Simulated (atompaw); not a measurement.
# Re (Z = 75) PAW (atompaw): all-electron and pseudo phase curves

atompaw 4.2.0.5 input, output lines left out:

```
Re 75
GGA-PBESOL scalarrelativistic loggrid 2001 logderivrange -2 5 176
6 6 5 4 0 0
6 1 0
5 2 5
0 0 0
c
c
c
c
c
v
c
c
c
c
v
c
c
v
c
2
2.85 2.45 2.55 2.05
y
-0.1
n
y
0.35
n
y
4.65
n
custom rrkj vanderbiltortho besselshape
bessel
2.85
2.85
2.85
2.85
2.85
2.30
```

The phase is arctan(r·u′/u) with u = r·R(r), unwrapped; energies in Ry, scanned from -2 to 5 Ry. A pole is an energy at which the radial function vanishes at the test radius. The pseudo phase is shifted by a multiple of π to meet the all-electron one at the reference energy, and phase errors are pseudo minus all-electron; the curves can meet again beyond the range given. Levels narrower than the energy grid can be missing from the lists of poles.

```csv
channel,radius (bohr),reference energy (Ry),"poles, all-electron","poles, pseudo",unbroken range about the reference energy with phases within 0.05 rad,phase error 1 Ry above the reference energy (rad)
s,2.86,-0.44,1.22,"1.22, 4.04",below 2.9,-0.000
p,2.86,-0.09,2.65,"2.22, 3.94",below 2.2,-0.001
d,2.86,-0.40,-0.04,-0.03,below 1.2,+0.021
```

Phases in the d channel:

```csv
E (Ry),all-electron,pseudo
-2.00,1.306,1.312
-1.52,1.249,1.258
-1.04,1.110,1.124
-0.56,-0.028,-0.010
-0.08,-1.547,-1.539
0.40,-1.735,-1.718
0.88,-1.858,-1.827
1.36,-2.030,-1.969
1.84,-2.443,-2.276
2.32,-3.534,-3.234
2.80,-4.232,-4.158
3.28,-4.464,-4.446
3.76,-4.571,-4.566
4.24,-4.635,-4.635
4.72,-4.680,-4.680
```

Run time: the atompaw run behind this took 6.1 s (wall time) on one thread (processor not recorded).
